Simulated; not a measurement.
The cluster BC₇. The state is a doublet with charge 0. Geometry PBE-D4/def2-SVP; atoms count from 1.

```xyz
8

B     0.169    0.653   -1.321
C    -1.240    0.052    1.554
C     1.370   -0.138   -1.583
C    -1.249    0.753    0.387
C     0.921   -1.206    0.808
C    -0.153   -0.681    1.346
C     1.209   -0.706   -0.415
C    -1.028    1.271   -0.777
```

The structure comes from a short search, and lower isomers may exist.

Q: Estimate the Mulliken populations from the PBE0/def2-TZVP orbitals of the program.

A: 
```json
{"atom": "B1", "charge (e)": "0.00", "spin (α − β)": "-0.02"}
{"atom": "C2", "charge (e)": "-0.16", "spin (α − β)": "0.47"}
{"atom": "C3", "charge (e)": "-0.04", "spin (α − β)": "0.35"}
{"atom": "C4", "charge (e)": "0.13", "spin (α − β)": "-0.18"}
{"atom": "C5", "charge (e)": "-0.18", "spin (α − β)": "0.43"}
{"atom": "C6", "charge (e)": "0.17", "spin (α − β)": "-0.22"}
{"atom": "C7", "charge (e)": "0.13", "spin (α − β)": "-0.16"}
{"atom": "C8", "charge (e)": "-0.06", "spin (α − β)": "0.34"}
```
Mulliken values and Mayer orders depend strongly on the basis.

Q: Where does the spin sit?

A: Summed by element: B -0.02, C 1.02, of 1 unpaired in all. Largest on single atoms: C2 0.47, C5 0.43, C3 0.35.

Q: And the Mayer bond orders between bonded heavy atoms (over 0.3)?

A: B1–C3 1.36 (1.46 Å); B1–C7 0.47 (1.94 Å); B1–C8 1.44 (1.45 Å); C2–C4 1.37 (1.36 Å); C2–C6 1.54 (1.33 Å); C3–C7 1.71 (1.31 Å); C4–C8 1.84 (1.29 Å); C5–C6 1.70 (1.31 Å); C5–C7 1.44 (1.35 Å).
